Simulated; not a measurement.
C, configuration [He] 2s2 2p2 (the NIST ground configuration). Method: Dirac Kohn-Sham, PBEsol, spin-unpolarised, spherical densities, finite nucleus; open shells fill j = l - 1/2 first; Fermi nuclear charge, rms radius 2.4702 fm; computed with a radial shooting solver on a logarithmic mesh with Libxc functionals.

Normalised radial functions P(r) = r R(r) (large component), r in bohr:

| r | 1s1/2 | 2s1/2 | 2p1/2 |
|---|---|---|---|
| 0.009307 | 0.2435 | 0.0549 | 0.0005 |
| 0.01155 | 0.2981 | 0.0673 | 0.0008 |
| 0.01434 | 0.3637 | 0.0821 | 0.0013 |
| 0.01765 | 0.4389 | 0.0990 | 0.0019 |
| 0.02191 | 0.5309 | 0.1197 | 0.0029 |
| 0.02697 | 0.6340 | 0.1428 | 0.0043 |
| 0.03347 | 0.7568 | 0.1702 | 0.0064 |
| 0.04155 | 0.8949 | 0.2008 | 0.0097 |
| 0.05115 | 1.0404 | 0.2327 | 0.0142 |
| 0.06348 | 1.1999 | 0.2669 | 0.0211 |
| 0.07879 | 1.3602 | 0.2999 | 0.0311 |
| 0.09701 | 1.5044 | 0.3272 | 0.0448 |
| 0.1204 | 1.6284 | 0.3459 | 0.0647 |
| 0.1494 | 1.7080 | 0.3484 | 0.0921 |
| 0.184 | 1.7243 | 0.3281 | 0.1275 |
| 0.2283 | 1.6631 | 0.2758 | 0.1754 |
| 0.2811 | 1.5221 | 0.1889 | 0.2334 |
| 0.3489 | 1.2968 | 0.0579 | 0.3061 |
| 0.433 | 1.0154 | -0.1113 | 0.3897 |
| 0.5331 | 0.7280 | -0.2989 | 0.4761 |
| 0.6617 | 0.4564 | -0.4981 | 0.5651 |
| 0.8212 | 0.2466 | -0.6723 | 0.6428 |
| 1.011 | 0.1146 | -0.7843 | 0.6930 |
| 1.255 | 0.0415 | -0.8174 | 0.7069 |
| 1.557 | 0.0114 | -0.7586 | 0.6748 |
| 1.918 | 0.0024 | -0.6310 | 0.6023 |
| 2.38 | 0.0003 | -0.4595 | 0.4942 |
| 2.93 | 0.0000 | -0.2956 | 0.3745 |
| 3.637 | 0.0000 | -0.1593 | 0.2539 |
| 4.513 | 0.0000 | -0.0712 | 0.1532 |
| 5.557 | 0.0000 | -0.0265 | 0.0825 |
| 6.897 | 0.0000 | -0.0072 | 0.0365 |

1s1/2: eigenvalue -272.03 eV, 0 radial nodes, <r> = 0.271 bohr, 90 % of the charge inside 0.487 bohr. 2s1/2: eigenvalue -13.644 eV, 1 radial node at r = 0.378 bohr, <r> = 1.58 bohr, 90 % of the charge inside 2.52 bohr. 2p1/2: eigenvalue -5.236 eV, 0 radial nodes, <r> = 1.80 bohr, 90 % of the charge inside 3.12 bohr.

Cost: the calculation behind this took 0.03 s of wall time on one thread of Arm Neoverse V2. The host was shared with other jobs, which can slow a run.
